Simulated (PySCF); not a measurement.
Br$_{2}$Hg (SMILES [Br][Hg][Br]), singlet, at a GFN2-xTB geometry (such geometries of metal compounds can be far from the true shape) (core potentials on Hg).

The PySCF input:
```python
from pyscf import gto, scf, dft

mol = gto.M(
    atom='''
Hg    0.000000    0.000000    0.000000
Br    0.000000    0.000000    2.423225
Br   -0.000000   -0.000000   -2.423225
''',
    basis='def2-sv(p)',
    ecp={'Hg': 'def2-sv(p)'},
    charge=0,
    spin=0,
    verbose=4,
)

mf = dft.RKS(mol)
mf.xc = 'm062x'
mf = mf.density_fit(auxbasis='def2-universal-jkfit')
mf.kernel()
```

Task: What does this run give for the Mulliken (on the basis functions themselves) charges in atom order, number of basis functions, nuclear repulsion energy, HOMO energy?

Result: 
The Mulliken (on the basis functions themselves) charges in atom order is Hg1 0.65, Br2 -0.33, Br3 -0.33 and the number of basis functions is 89. The nuclear repulsion energy is 439.4842 Eh and the HOMO energy is -9.48 eV.
